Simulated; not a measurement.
Results of a calculation; reference values are marked as such.
Species: neutral potassium. Configuration: [Ne] 3s2 3p5 4s1 3d1 (not the ground configuration).

Code: a radial shooting solver on a logarithmic mesh with Libxc functionals. Model: scalar-relativistic Kohn-Sham, LDA (Slater exchange, Perdew-Wang correlation), spin-polarised, spherical densities, point nucleus; open shells are filled with parallel spins first.

Energy parts (hartree):
part                       energy
total                  -599.83194
kinetic                 603.04297
electron-nucleus      -1426.34994
Hartree                 255.07380
exchange-correlation    -31.59877

Orbitals (lengths in bohr, moments of r in powers of bohr; r(max) is where P^2 peaks; r(90%) holds 90 % of the orbital's charge):
| orbital | occ. | eigenvalue (hartree) | r(max) | <r> | r(90%) |
|---|---|---|---|---|---|
| 1s up | 1 | -129.2870 | 0.05315 | 0.08124 | 0.145 |
| 1s down | 1 | -129.2761 | 0.05315 | 0.08124 | 0.145 |
| 2s up | 1 | -13.15093 | 0.3188 | 0.3889 | 0.607 |
| 2s down | 1 | -13.13625 | 0.3189 | 0.3887 | 0.606 |
| 2p up | 3 | -10.50167 | 0.2623 | 0.3509 | 0.581 |
| 2p down | 3 | -10.48523 | 0.2623 | 0.3507 | 0.580 |
| 3s up | 1 | -1.45812 | 1.068 | 1.250 | 1.88 |
| 3s down | 1 | -1.39928 | 1.068 | 1.252 | 1.89 |
| 3p up | 3 | -0.84579 | 1.137 | 1.393 | 2.16 |
| 3p down | 2 | -0.78837 | 1.138 | 1.397 | 2.17 |
| 3d up | 1 | -0.04577 | 1.556 | 3.121 | 5.84 |
| 3d down | 0 | -0.00256 | 1.631 | 5.315 | 10.9 |
| 4s up | 1 | -0.12747 | 3.619 | 4.308 | 6.46 |
| 4s down | 0 | -0.08727 | 3.750 | 4.654 | 7.14 |

The highest occupied level is 3d up at -1.245 eV. The configuration is held as typed, so some empty levels lie below it. The density falls to 0.001 e/bohr^3 at r = 4.86 bohr.

The calculation behind this took 0.18 s (wall time) on one thread (processor not recorded).
